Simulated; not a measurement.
The erbium ion Er+, 67 electrons, occupied as [Xe] 4f11 6s1 6p1 (not the ground configuration).

Method: scalar-relativistic Kohn-Sham, LDA (Slater exchange, Perdew-Wang correlation), spin-polarised, spherical densities, finite nucleus; open shells are filled with parallel spins first (spin-orbit coupling, left out, can overturn this in heavy ions); Fermi nuclear charge, rms radius 5.2516 fm; computed with a radial shooting solver on a logarithmic mesh with Libxc functionals.

Energy parts (Ry):
| part | energy |
|---|---|
| total | -26152.6347 |
| kinetic | 28341.4608 |
| electron-nucleus | -64114.2209 |
| Hartree | 10157.6332 |
| exchange-correlation | -537.5077 |

Orbitals (lengths in bohr, moments of r in powers of bohr; <r^-3> diverges for s and p1/2; r(max) is where P^2 peaks):
orbital	occ.	eigenvalue (Ry)	<r^-3>	r(max)	<1/r>	<r^4>
1s up	1	-4213.467	-	0.01287	77.48	8.665e-07
1s down	1	-4213.466	-	0.01287	77.48	8.665e-07
2s up	1	-709.0241	-	0.07330	18.04	0.0001347
2s down	1	-709.0185	-	0.07330	18.04	0.0001347
2p up	3	-627.6198	14310	0.05957	16.67	0.0001023
2p down	3	-627.6153	14310	0.05957	16.67	0.0001023
3s up	1	-159.9029	-	0.2074	6.648	0.005100
3s down	1	-159.8013	-	0.2074	6.651	0.005093
3p up	3	-135.1310	3080	0.2040	6.214	0.005381
3p down	3	-135.0299	3082	0.2040	6.217	0.005372
3d up	5	-104.0130	409.0	0.1663	5.892	0.004221
3d down	5	-103.9339	409.4	0.1663	5.895	0.004210
4s up	1	-32.62010	-	0.4739	2.815	0.1236
4s down	1	-32.41686	-	0.4738	2.814	0.1237
4p up	3	-24.45602	700.2	0.4952	2.576	0.1632
4p down	3	-24.25634	699.4	0.4952	2.575	0.1636
4d up	5	-13.50798	78.23	0.5112	2.278	0.2523
4d down	5	-13.31321	78.06	0.5112	2.276	0.2539
4f up	7	-1.53626	11.33	0.5042	1.712	1.659
4f down	4	-1.36109	11.15	0.5054	1.695	1.830
5s up	1	-4.92076	-	1.100	1.082	4.289
5s down	1	-4.82196	-	1.104	1.075	4.362
5p up	3	-2.96780	94.13	1.251	0.9064	8.750
5p down	3	-2.88759	92.52	1.258	0.9012	8.804
6s up	1	-0.89262	-	2.923	0.3826	217.7
6s down	0	-0.78690	-	2.905	0.3820	234.8
6p up	1	-0.56233	10.04	3.673	0.3032	540.8
6p down	0	-0.46681	8.934	3.766	0.2890	697.4

The highest occupied level is 6p up at -7.651 eV. The configuration is held as typed, so some empty levels lie below it. Spin moment in Bohr magnetons: 5. The density falls to 0.001 e/bohr^3 at r = 4.95 bohr. The electron density at the nucleus is 9.16e+05 e/bohr^3 (large components only). Summed over all electrons, <r^2> = 65.03 bohr^2, which gives a Langevin (diamagnetic) susceptibility term of -51.5 x 10^-6 cm^3/mol. The spin density at the nucleus is 53.45 e/bohr^3 (1s 0.12, 2s -0.92, 3s -8.93, 4s 2.03, 5s 6.98, 6s 54.16).

The run behind this took 0.36 s of wall time on one thread (processor not recorded).
